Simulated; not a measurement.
Task: Charge is removed step by step from the 3d down level of Br, starting from [Ar] 3d(up 5, down 5) 4s2 4p5. All-electron calculation, scalar-relativistic Kohn-Sham, PBEsol, spin-polarised, spherical densities, point nucleus; open shells are filled with parallel spins first. Program: a radial shooting solver on a logarithmic mesh with Libxc functionals. At the starting occupation the eigenvalue is -66.628 eV. Estimate the energy to remove one whole electron from this level, the eigenvalue at the end, and how far E(n) bends from a straight line.

Result: Delta-SCF 77.931 eV; final eigenvalue -89.808 eV; the deviation from the straight line is -2.899 eV at 0.5 electron removed, the largest on the grid computed. Slater's transition state (half an electron removed) gives 77.821 eV. Integrating minus the eigenvalue over the occupation (Janak's theorem) gives 77.953 eV. In this scalar-relativistic scheme the density is built from large components alone, so the theorem holds only approximately. The mean slope of the eigenvalue, de/dn, is 23.2 eV per electron.

Cost: 5 timed runs behind this took 0.16 to 0.17 s of wall time each (median 0.17 s), on one thread (processor not recorded).
